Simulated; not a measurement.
`C[O][SnH2][CH]=N` + `[NH2][AlH][Br]` → `C[O][SnH2][Br]` + `N=[CH][AlH][NH2]`  (redistribution)

Computed with an electronic-structure code on PBE0-D4/def2-TZVP structures; ΔE is electronic, products minus reactants. CCSD(T)/CBS is the MP2 limit (def2-TZVPP, def2-QZVPP) plus CCSD(T) − MP2 in def2-TZVPP, frozen cores. DFT in def2-TZVPP. B3LYP here is the variant with VWN-RPA as its local correlation; programs differ in this. HSE06 is defined as in plane-wave codes. Elements past krypton have def2 core potentials. For Br, Sn outer-core shells are correlated without core-valence functions, which leaves a few kJ/mol of doubt a bond. Scalar relativity is left out up to krypton. Each species was taken in one conformer, which may not be the lowest.

`C[O][SnH2][CH]=N`:

Cartesian coordinates in Å:
```
C 1.109 -1.703 -0.547
O 0.271 -0.579 -0.558
Sn -0.031 0.517 1.052
C -1.400 1.862 0.059
N -1.692 1.704 -1.157
H 0.769 -2.474 0.158
H 2.148 -1.450 -0.296
H 1.109 -2.146 -1.548
H 1.474 1.168 1.542
H -0.685 -0.496 2.266
H -1.861 2.700 0.592
H -1.211 0.897 -1.563
```

`[NH2][AlH][Br]`:

Z-matrix (Å, degrees):
```
N
Al 1 1.756
H 1 1.007 2 125.0
H 1 1.007 2 124.3 3 -180.0
Br 2 2.258 1 117.4 3 -0.0
H 2 1.571 1 121.8 3 180.0
```

`C[O][SnH2][Br]`:

Z-matrix (Å, degrees):
```
C
O 1 1.408
H 1 1.097 2 112.1
H 1 1.093 2 107.9 3 118.9
H 1 1.099 2 112.4 3 -122.2
Sn 2 1.951 1 120.3 3 62.7
Br 6 2.480 2 106.5 1 -58.1
H 6 1.694 2 105.4 1 -174.4
H 6 1.703 2 109.5 1 57.0
```

`N=[CH][AlH][NH2]`:

Cartesian coordinates in Å:
```
N -1.406 -1.119 -1.453
C -1.108 -0.491 -0.382
Al 0.776 0.088 -0.254
N 1.278 0.952 1.205
H -2.391 -1.401 -1.476
H -1.876 -0.307 0.390
H 1.833 -0.190 -1.391
H 2.211 1.291 1.375
H 0.683 1.179 1.986
```

Q: Is it downhill or uphill in electronic energy at CCSD(T)/CBS, and by how much? (Best estimate.)

A: the program gave: Uphill: ΔE = +44.9 kJ/mol.

Q: What do these levels give: B3LYP-D4, HSE06-D4, revPBE, LC-ωPBE, MP2/def2-SVP, CCSD(T)/def2-TZVPP? (Best estimate.)

A: the program gave: B3LYP-D4 43.0, HSE06-D4 46.0, revPBE 42.5, LC-ωPBE 46.3, MP2/def2-SVP 47.3, CCSD(T)/def2-TZVPP 51.0 kJ/mol.

Largest T1 diagnostic among the species: 0.014.

In def2-TZVPP, CCSD(T) changes the Hartree–Fock value by +14.1 kJ/mol (the triples alone add +1.5 kJ/mol) and MP2 changes it by +16.4 kJ/mol. Leaving LDA and LC-ωPBE aside and taking each functional with its dispersion term where it has one, the values, not all of them listed here, spread over 7.5 kJ/mol, from BHLYP-D4 to r2SCAN-D4. LDA lies +9.1 kJ/mol from PBE without D4.

Wall-clock times of runs on species here (6 to 12 atoms): LC-wPBE/def2-TZVPP single point (2 runs), 2.1 to 3.4 s each; BHLYP-D4/def2-TZVPP single point (4 runs), 2.2 to 3.5 s each; r2SCAN-D4/def2-TZVPP single point (4 runs), 4.4 to 9 s each; CCSD(T)/def2-SVP single point (4 runs), 2.1 to 13 s each; PBE0-D4/def2-TZVP relaxation (4 runs), 17 s to 3.8 min each; CCSD(T)/def2-TZVPP single point (4 runs), 42 s to 10 min each. They ran on 2 to 4 threads of various AMD EPYC and Arm Neoverse processors (where recorded). Some hosts were shared with other jobs. The program was a development build.
